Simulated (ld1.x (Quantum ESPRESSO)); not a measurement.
plutonium, TM semilocal: configuration errors across variants

ld1.x (Quantum ESPRESSO) 7.5 input, shortened:

```
&input
   title='Pu', zed=94., rel=1, dft='PBE', iswitch=3,
   config='[Rn] 5f6 6d0 7s2 7p0'
 /
 &inputp
   pseudotype=1, tm=.true., lloc=1,
   nlcc=.true., new_core_ps=.true., rcore=1.30
 /
4
7S  1  0   2.00   0.00  3.45  3.45  0.0
6D  3  2   0.00   0.00  2.60  2.60  0.0
5F  4  3   6.00   0.00  1.55  1.55  0.0
7P  2  1   0.00   0.00  3.75  3.75  0.0
 &test
   configts(1)='5f6 6d0 7s2 7p0'
 /
```

All-electron excitation energies from the reference (eV): (1) 5f6 6d0 7s1 7p0 6.327; (2) 5f6 6d0 7s0 7p0 18.047; (3) 5f5 6d0 7s0 7p0 39.710; (4) 5f6 6d0 7s1 7p1 3.004; (5) 5f6 6d1 7s1 7p0 2.561; (6) 5f6 6d0 7s0 7p1 10.231; (7) 5f5 6d0 7s2 7p0 7.162.

In the semilocal form every listed channel keeps its own potential, so the choice of the local channel does not act on these tests. It acts once the file is put into the separable form.

A semilocal file is local in each channel, so a ghost entry of none says nothing of the separable form that plane-wave codes build from it.

2 further variants failed, have other tests or too few solved ones, and are left out.

Errors AE − PS in meV (a dash: test not solved or not reliable):

```csv
change,(1),(2),(3),(4),(5),(6),(7),bound ghosts
base,-16,-90,-772,-11,-9.9,-34,-443,none
wave 7s (bound): rc 3.45 bohr becomes 7s (bound): rc 3.18 bohr,-16,-90,-779,-11,-9.6,-34,-435,none
wave 6d (bound): rc 2.60 bohr becomes 6d (bound): rc 3.94 bohr,-16,-90,-772,-11,-8.3,-34,-443,none
wave 7p (bound): rc 3.75 bohr becomes 7p (bound): rc 3.74 bohr,-16,-90,-772,-10,-9.9,-29,-443,none
core correction Bessel-smoothed model core inside 1.60 bohr,-16,-90,-771,-11,-9.9,-34,-441,none
local potential the d channel,-16,-90,-772,-11,-9.9,-34,-443,none
```

**Question.** Give the same row for: all radii but the core radius scaled by about 1.37 (s 4.72, p 5.14, d 3.56, f 2.12 bohr).

**Answer.** -15, -152, -1149, -22, +1.5, -103, -146; bound ghosts: none.

Time and hardware: 7 timed runs behind this took 2.8 to 2.9 s of wall time each (median 2.8 s), on one thread (processor not recorded).
